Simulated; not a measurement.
Reactions of `C[SiH2]C(O)O`.

Program: an electronic-structure code. Geometries: PBE0-D4/def2-TZVP. ΔE: electronic, gas phase. CCSD(T)/CBS adds triple-zeta CCSD(T) − MP2 to the extrapolated MP2 energy (def2 sets, frozen cores). This one scheme is used for every species. Functionals use def2-TZVPP. Elements past krypton have def2 core potentials. For As, Ge, Te outer-core shells are correlated without core-valence functions, which leaves a few kJ/mol of doubt a bond. Scalar relativity is left out up to krypton. Each species was taken in one conformer, which may not be the lowest.

```csv
reaction,ωB97M-V (kcal/mol),PBE0-D4 (kcal/mol),CCSD/CBS(def2) (kcal/mol),HF/CBS(def2) (kcal/mol),CCSD(T)/CBS(def2) (kcal/mol)
`C[SiH2]C(O)O` → `CO[SiH](C)O`,-65.4,-62.7,-67.8,-72.3,-66.8
`C[SiH2]C(O)O` + SiH₄ → `OC(O)[SiH2][SiH3]` + CH₄,0.0,-3.4,-0.9,1.3,-1.2
`C[SiH2]C(O)O` → `CC(O)O` + `[SiH2]`,54.2,57.7,53.2,47.5,54.5
`C[SiH2]C(O)O` + `[OH][GeH3]` → `OC(O)[O][GeH3]` + `C[SiH3]`,-2.6,-2.2,-1.8,-6.6,-1.6
`C[SiH2]C(O)O` + PH₃ → `C[SiH2]P` + `OCO`,-10.1,-12.7,-11.5,-12.2,-11.4
`C[SiH2]C(O)O` + `O[AsH2]` → `C[SiH2][AsH]O` + `OCO`,-11.9,-14.0,-13.0,-12.7,-13.0
`C[SiH2]C(O)O` + `C#N` → `C[SiH2]C#N` + `OCO`,-17.0,-17.4,-17.9,-22.0,-17.5
`C[SiH2]C(O)O` + `[SiH3][SiH2][TeH]` → `C[Te][SiH2][SiH3]` + `OC(O)[SiH3]`,10.0,9.5,8.8,9.9,8.2
`C[SiH2]C(O)O` → `OCO` + `C[SiH]`,49.2,51.9,48.5,43.6,49.6
`C[SiH2]C(O)O` + H–F → `C[SiH2]C(O)F` + H₂O,-1.6,-0.8,-0.7,-3.3,-0.4
```

Largest T1 diagnostic: 0.014, for `C#N`.

Wall-clock times of runs on species here (2 to 13 atoms): PBE0-D4/def2-TZVPP single point (24 runs), 0.15 to 13 s each on 2 to 4 threads, plus one NVIDIA H100 GPU for one of the runs; PBE0-D4/def2-TZVP vibrational analysis (16 runs), 0.8 s to 3.1 min each on 2 to 4 threads. They ran on various AMD EPYC, Arm Neoverse and Intel Xeon processors (where recorded). Some hosts and some GPUs were shared with other jobs. The program was a development build.
